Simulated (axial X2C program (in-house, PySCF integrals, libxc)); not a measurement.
## FlH with a deliberately poor setting

Computed with an in-house relativistic program for diatomic molecules.

Input:
```json
{
 "zs": [
  114,
  1
 ],
 "q": 0,
 "bas": [
  "dyall-v2z",
  "dyall-v2z"
 ],
 "levels": [
  "PBE0",
  "HF",
  "PW91",
  "B97-3"
 ],
 "cc": false,
 "r0": 1.75,
 "npts": 10,
 "nst": 2,
 "ntry": 6,
 "opt": {
  "pick": 1
 }
}
```
```bash
python so2c.py task.json out
```

Keys: zs atomic numbers; q charge; bas basis sets; levels methods; cc coupled cluster on or off; r0 starting distance in Å; npts points on the curve; nst determinants followed; ntry starts of the search; pick rank of the determinant followed. HF also brings MP2.

Question: One numerical setting was spoiled on purpose. Which, and what came out?

Answer: An excited determinant was followed. States: spin-free M_S = 3/2, Λ = 0; 2c Ω = 3/2. The apparent results, which are not to be taken for properties of FlH:

| Hamiltonian | level | points converged | Re (Å) | ωe (cm⁻¹) | De (eV) | curve-fit residual (μEh) |
| --- | --- | --- | --- | --- | --- | --- |
| spin-free | PBE0 | 11 of 11 | 2.470 | 420 | 0.11 | 0.027 |
| spin-free | HF | 11 of 11 | n/a | n/a | n/a | n/a |
| spin-free | MP2 | 11 of 11 | n/a | n/a | n/a | n/a |
| spin-free | PW91 | 11 of 11 | 2.449 | 453 | 0.14 | 0.1 |
| spin-free | B97-3 | 11 of 11 | n/a | n/a | n/a | n/a |
| 2c | PBE0 | 11 of 11 | n/a | n/a | n/a | n/a |
| 2c | HF | 11 of 11 | n/a | n/a | n/a | n/a |
| 2c | MP2 | 11 of 11 | n/a | n/a | n/a | n/a |
| 2c | PW91 | 11 of 11 | 1.817 | 1517 | -2.01 | 0.024 |
| 2c | B97-3 | 11 of 11 | n/a | n/a | n/a | n/a |

Cost: 11 timed runs behind this (inputs of 2 atoms) needed 2.6 to 24 s of wall time each (median 4.7 s), on one thread of Intel Xeon at 2.3 GHz. The hosts were shared with other jobs.
